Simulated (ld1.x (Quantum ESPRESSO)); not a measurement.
## Au: PAW pseudisation with PBEsol, scalar-relativistic reference atom.

gold, PAW, made with ld1.x (Quantum ESPRESSO) 7.5 (PBEsol, scalar-relativistic). Core [Kr] 4d10 4f14, reference 5s2 5p6 5d10 6s0 6p0 (charge +1). Waves: 5s (bound): rcut 1.30, rcutus 1.55 bohr; 6s (bound, empty): rcut 1.30, rcutus 1.55 bohr; 5p (bound): rcut 1.40, rcutus 1.45 bohr; 6p (bound, empty): rcut 1.40, rcutus 1.45 bohr; 5d (bound): rcut 1.45, rcutus 1.85 bohr; 5d channel at 0.5 Ry: rcut 1.45, rcutus 1.85 bohr; 5f channel at 0.05 Ry: rcut 1.55, rcutus 1.70 bohr. Local part: all-electron potential smoothed inside 1.20 bohr (lloc = -1). Core correction: Bessel-smoothed model core inside 1.10 bohr. Augmentation charge: BESSEL, radius 1.35 bohr.

Task: Does the generator finish with these settings?

Result: Yes, a potential is produced and its reference levels are reproduced.

Task: Estimate the cutoffs (Ry, on a coarse ladder) from which the occupation-weighted sum of valence levels, in a spherical-Bessel basis at the reference potential, stays within 10 and 1 mRy of its value at 400 Ry.

Result: 45 Ry and 80 Ry.

Task: Does the potential have ghost states?

Result: No extra level below or beside the all-electron valence levels (s, p, d, f tested).

Task: Is the overlap operator S = 1 + Σ q|β⟩⟨β| positive definite (Bessel basis up to 400 Ry)?

Result: Yes: its lowest eigenvalue is 0.07 (s channel).

Task: Which valence shell sets the plane-wave cutoff?

Result: 5p: its level needs 45 Ry to come within 1 mRy, against 35 Ry for 5d.

Task: Tests: 5s2 5p6 5d10 6s1 6p0; 5s2 5p6 5d9 6s0 6p0; 5s2 5p6 5d8 6s0 6p0; 5s2 5p5 5d10 6s1 6p0; 5s2 5p6 5d9 6s2 6p0; 5s2 5p6 5d10 6s0.5 6p0; 5s1 5p6 5d10 6s1 6p0. Which has the largest error in its energy relative to the reference configuration, and how large is it?

Result: 5s1 5p6 5d10 6s1 6p0, with -86 meV (all-electron minus pseudo) on +105.87 eV.

Timing: the run behind this needed 2.6 s of wall time on one thread (processor not recorded).
